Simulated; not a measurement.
Reactions of `C[C@@H]1CCC[C@@H](C)C1`.

Gas-phase electronic energies from the program, PBE0-D4/def2-TZVP geometries. CCSD(T)/CBS is the MP2 limit (def2-TZVPP, def2-QZVPP) plus CCSD(T) − MP2 in def2-TZVPP, frozen cores. DFT in def2-TZVPP. One conformer a species, not always the lowest.

```tsv
reaction	CCSD(T)/CBS(def2) (kJ/mol)
`C[C@@H]1CCC[C@@H](C)C1` → `C[C@H]1CC[C@H](C)CC1`	-7
`C[C@@H]1CCC[C@@H](C)C1` → `CC/C=C/C(C)(C)C`	?
`C[C@@H]1CCC[C@@H](C)C1` → `C[C@@H]1CCC[C@H](C)C1`	-7
`C[C@@H]1CCC[C@@H](C)C1` → `C=C(C)C(CC)CC`	79
```

Fill in the missing values. (An estimate is asked.)

The program gave: `C[C@@H]1CCC[C@@H](C)C1` → `CC/C=C/C(C)(C)C`: +76.1 kJ/mol.

Largest T1 diagnostic: 0.009, for `C=C(C)C(CC)CC`.

Wall times of runs on species here: CCSD(T)/def2-TZVPP single point (5 runs), 26 to 70 s each. They ran on one NVIDIA H100 GPU, with 4 threads of AMD EPYC 7R13. Shared hosts and GPUs; development build.
